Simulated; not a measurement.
Question: These are the eigenvalues of the occupied orbitals of an atom or ion with whole-number occupations (hartree). Method: scalar-relativistic Kohn-Sham, PBE, spin-polarised, spherical densities, point nucleus; computed with a radial shooting solver on a logarithmic mesh with Libxc functionals.

| orbital | eigenvalue |
|---|---|
| 1s up | -4557.395 |
| 1s down | -4557.388 |
| 2s up | -906.5986 |
| 2s down | -906.5789 |
| 2p up | -757.0035 |
| 2p down | -756.9826 |
| 3s up | -273.4235 |
| 3s down | -273.0143 |
| 3p up | -232.0479 |
| 3p down | -231.6093 |
| 3d up | -197.7469 |
| 3d down | -197.4068 |
| 4s up | -109.3587 |
| 4s down | -108.7743 |
| 4p up | -95.16481 |
| 4p down | -94.62659 |
| 4d up | -81.81562 |
| 4d down | -81.27897 |
| 4f up | -68.69129 |
| 6p up | -32.65326 |

Which element is it, and in what charge state? The configuration may be excited. Open shells, if any, are filled with parallel spins first.

Answer: Z = 94, plutonium, charge +40: Pu40+ in [Kr] 4d10 4f7 6p1. The list shows which subshells hold electrons but not how many an open one holds; the 1s level, -4557.4 hartree, gives Z - s = 95.5 by -(Z - s)^2/2, which with screening and relativity narrows Z to a few neighbours, and the depths of the outer levels then fix element, charge and occupations together.

Cost: the run behind this took 0.23 s on one thread (processor not recorded).
